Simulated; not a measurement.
`N[SiH](O)N[SiH3]` + `CNCN` → `CNC(N)[SiH3]` + `N[SiH](N)O`  (formal exchange of groups at the Si–N bond)

Computed with an electronic-structure code on PBE0-D4/def2-TZVP structures; ΔE is electronic, products minus reactants. CBS: MP2 limit from def2 TZ/QZ plus the TZ coupled-cluster correction, frozen cores. DFT in def2-TZVPP. B3LYP here is the variant with VWN-RPA as its local correlation; programs differ in this. Each species was taken in one conformer, which may not be the lowest.

`N[SiH](O)N[SiH3]`:

Cartesian coordinates in Å:
```
N 1.917 -0.195 -1.298
Si 0.530 0.601 -0.708
O 0.680 1.640 0.561
N -0.555 -0.628 -0.189
Si -1.718 -0.523 1.083
H 2.346 -0.958 -0.799
H 2.575 0.282 -1.892
H 0.055 1.482 -1.798
H 0.992 1.286 1.396
H -0.617 -1.446 -0.776
H -1.059 -0.276 2.395
H -2.431 -1.827 1.148
H -2.716 0.561 0.878
```

`CNCN`:

```xyz
12

C     0.911    1.117    0.080
N    -0.372    0.617    0.521
C    -0.535   -0.818    0.358
N    -0.765   -1.247   -0.998
H     1.002    1.007   -1.004
H     0.990    2.182    0.300
H     1.771    0.602    0.541
H    -0.529    0.866    1.489
H     0.339   -1.380    0.729
H    -1.394   -1.115    0.966
H     0.069   -1.152   -1.562
H    -1.489   -0.678   -1.421
```

`CNC(N)[SiH3]`:

Cartesian coordinates in Å:
```
C -1.517 0.612 1.131
N -0.334 0.999 0.392
C 0.636 -0.075 0.190
N 1.974 0.393 -0.089
Si 0.193 -1.320 -1.186
H -2.081 -0.225 0.692
H -1.228 0.322 2.145
H -2.191 1.467 1.213
H -0.592 1.418 -0.494
H 0.670 -0.629 1.137
H 2.251 1.083 0.602
H 2.023 0.841 -0.996
H -1.249 -1.685 -1.129
H 0.443 -0.637 -2.489
H 1.003 -2.564 -1.120
```

`N[SiH](N)O`:

```xyz
10

N    -1.325    0.573   -0.198
Si    0.318    0.119   -0.367
N     0.904    0.010    1.231
O     0.338   -1.222   -1.326
H    -1.932    0.564   -1.001
H    -1.574    1.312    0.440
H     1.244    1.028   -1.083
H     0.385   -0.464    1.952
H     1.892    0.015    1.421
H    -0.249   -1.936   -1.070
```

CCSD(T)/CBS gives +76.1 kJ/mol.

(1) Another level gave +64.6 kJ/mol. Which?
A. B3LYP/def2-TZVPP
B. PBE-D4/def2-TZVPP
C. SCS-MP2/def2-TZVPP
D. PBE0/def2-TZVPP

Largest T1 diagnostic among the species: 0.011.

Answers

(1) B. PBE-D4 64.6, B3LYP 77.4, SCS-MP2/def2-TZVPP 82.4, PBE0 71.9 kJ/mol.

In def2-TZVPP, CCSD(T) changes the Hartree–Fock value by −17.9 kJ/mol (the triples alone add −2.8 kJ/mol) and MP2 changes it by −16.3 kJ/mol. From PBE to PBE0 (25 % exact exchange), in def2-TZVPP and without D4, ΔE moves by +6.5 kJ/mol.

CCSD(T)/CBS has its own doubt, a few kJ/mol and more with outer-core shells, so smaller differences from it don't rank the levels.

Wall times of runs on species here (10 to 15 atoms): PBE-D4/def2-TZVPP single point (4 runs), 2.7 to 3.9 s each; PBE0-D4/def2-TZVPP single point (4 runs), 3.4 to 4.1 s each; PBE0-D4/def2-TZVP relaxation (4 runs), 25 to 82 s each; PBE0-D4/def2-TZVP vibrational analysis (3 runs), 2.7 to 2.9 min each; CCSD(T)/def2-TZVPP single point (4 runs), 2.3 to 17 min each. They ran on 2 to 4 threads of AMD EPYC 7B13 or Arm Neoverse V1 (where recorded). Some hosts were shared, and the program was a development build.
